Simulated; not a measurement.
Initial-state core-level shifts of neutral polonium when its valence configuration changes from [Hg] 6p4. Method: Dirac Kohn-Sham, PBEsol, spin-unpolarised, spherical densities, finite nucleus; open shells fill j = l - 1/2 first; Fermi nuclear charge, rms radius 5.5628 fm; computed with a radial shooting solver on a logarithmic mesh with Libxc functionals. Shifts are changes of the shell-averaged eigenvalues in eV (positive: less bound); the change of the density at the nucleus, which sets a Mossbauer isomer shift, is in e/bohr^3, on a base of 3.212e+06.

| valence | 2p | 3p | 4p | 4d | density at nucleus |
|---|---|---|---|---|---|
| [Xe] 4f13 5d10 6s2 6p5 | -23.303 | -25.822 | -21.573 | -20.923 | +394.4 |
| [Xe] 4f13.5 5d9.5 6s2 6p5 | -14.948 | -16.143 | -13.993 | -13.664 | +252.9 |
| [Xe] 4f14 5d10 6s1.5 6p4.5 | -0.992 | -0.998 | -0.998 | -0.997 | -179.8 |
| [Xe] 4f14 5d10 6p6 | -3.830 | -3.854 | -3.855 | -3.850 | -757.5 |
| [Xe] 4f12 5d10 6s2 6p6 | -47.448 | -52.548 | -43.631 | -42.324 | +804.1 |
| [Xe] 4f14 5d10 6s1 6p5 | -1.959 | -1.971 | -1.971 | -1.969 | -366.1 |
| [Xe] 4f14 5d10 6s0.5 6p5.5 | -2.904 | -2.922 | -2.923 | -2.919 | -558.8 |
| [Xe] 4f14 5d9 6s2 6p5 | -6.707 | -6.602 | -6.460 | -6.453 | +113.3 |
| [Xe] 4f13 5d10 6s1 6p6 | -25.194 | -27.725 | -23.475 | -22.822 | -16.3 |

Run times: 10 timed runs behind this took 0.16 to 0.17 s of wall time each (median 0.17 s), on one thread of Arm Neoverse V2. The hosts were shared, so the times are rough.
